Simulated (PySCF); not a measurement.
Computed with PySCF with PBE0-D3(BJ)/def2-TZVP. All species are isolated molecules in the gas phase. One relaxed conformer stands for a flexible species; it need not be the lowest. 

Reference species (SMILES): `C[C@@H]1C[SiH2]1` (neutral, multiplicity 1).

```json
{
  "HOMO": "-6.69 eV",
  "HOMO–LUMO gap": "7.01 eV"
}
```

Changed species: `CCC=[SiH2]` (C–C–C–Si torsion 118°).

Question: Predict the effect on the HOMO and HOMO–LUMO gap.

Answer: the HOMO goes up by 0.50 eV, to -6.19 eV; the HOMO–LUMO gap falls by 1.88 eV, to 5.13 eV.
